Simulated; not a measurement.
Calculated with an electronic-structure code (gas phase, PBE0-D4/def2-TZVP geometries, no zero-point term in ΔE). CBS: MP2 limit from def2 TZ/QZ plus the TZ coupled-cluster correction, frozen cores. Functionals use def2-TZVPP. For Ge, Se outer-core shells are correlated without core-valence functions, which leaves a few kJ/mol of doubt a bond. Scalar relativity is left out up to krypton. One conformer a species, not always the lowest.

Reaction (substitution at a C–Ge bond): `C[CH2][Ge][SH]` + `B[SeH]` → `B[Se]CC` + `[SH][GeH]`

`C[CH2][Ge][SH]`:

```xyz
10

C     0.646    0.549    0.527
C     0.310   -0.898    0.235
Ge   -1.184   -1.451   -0.987
S    -2.026    0.511   -1.622
H     1.493    0.635    1.215
H     0.917    1.093   -0.382
H    -0.195    1.074    0.989
H     1.178   -1.426   -0.184
H     0.083   -1.443    1.162
H    -1.222    1.357   -0.953
```

`B[SeH]`:

Z-matrix (Å, degrees):
```
B
Se 1 1.899
H 1 1.189 2 121.0
H 1 1.191 2 115.7 3 180.0
H 2 1.470 1 97.7 3 0.0
```

`B[Se]CC`:

Cartesian coordinates in Å:
```
B 0.743 -0.728 1.953
Se -0.968 -0.680 1.162
C -0.706 0.646 -0.262
C -0.067 0.055 -1.498
H 1.614 -0.021 1.545
H 0.894 -1.482 2.863
H -1.700 1.043 -0.473
H -0.104 1.447 0.166
H 0.028 0.817 -2.278
H -0.663 -0.767 -1.901
H 0.930 -0.330 -1.278
```

`[SH][GeH]`:

Z-matrix (Å, degrees):
```
S
Ge 1 2.225
H 1 1.342 2 100.2
H 2 1.595 1 93.7 3 -0.0
```

```
             level  ΔE (kcal/mol)
               PBE            4.8
SCS-MP2/def2-QZVPP            5.1
      HF/CBS(def2)            3.3
     MP2/CBS(def2)            6.3
```

What does CCSD(T)/CBS give? (Estimate.)

The program gave: +5.8 kcal/mol. The listed levels differ from it by -1.0, -0.7, -2.5, 0.5 kcal/mol.

Largest T1 diagnostic among the species: 0.015.

In def2-TZVPP, CCSD(T) changes the Hartree–Fock value by +1.7 kcal/mol (the triples alone add +0.1 kcal/mol) and MP2 changes it by +2.2 kcal/mol.

CCSD(T)/CBS has its own doubt, a few kJ/mol and more with outer-core shells, so smaller differences from it don't rank the levels.

Wall times of runs on species here (4 to 11 atoms): PBE0-D4/def2-TZVPP single point (4 runs), 1.2 to 2.6 s each on 2 to 4 threads; PBE0-D4/def2-TZVP relaxation (4 runs), 8.5 s to 1.9 min each on 2 to 4 threads; MP2/def2-QZVPP single point (2 runs), 14 to 20 s each on 4 threads; CCSD(T)/def2-TZVPP single point (4 runs), 6 s to 2.3 min each on 2 to 4 threads; PBE0-D4/def2-TZVP vibrational analysis (3 runs), 21 to 73 s each on 2 to 4 threads; CCSD(T)/def2-QZVPP single point (2 runs), 65 s to 3.2 min each on 2 threads. They ran on Arm Neoverse V2 or Intel Xeon 6975P-C (where recorded). Some hosts were shared, so the times are rough. The program was a development build.
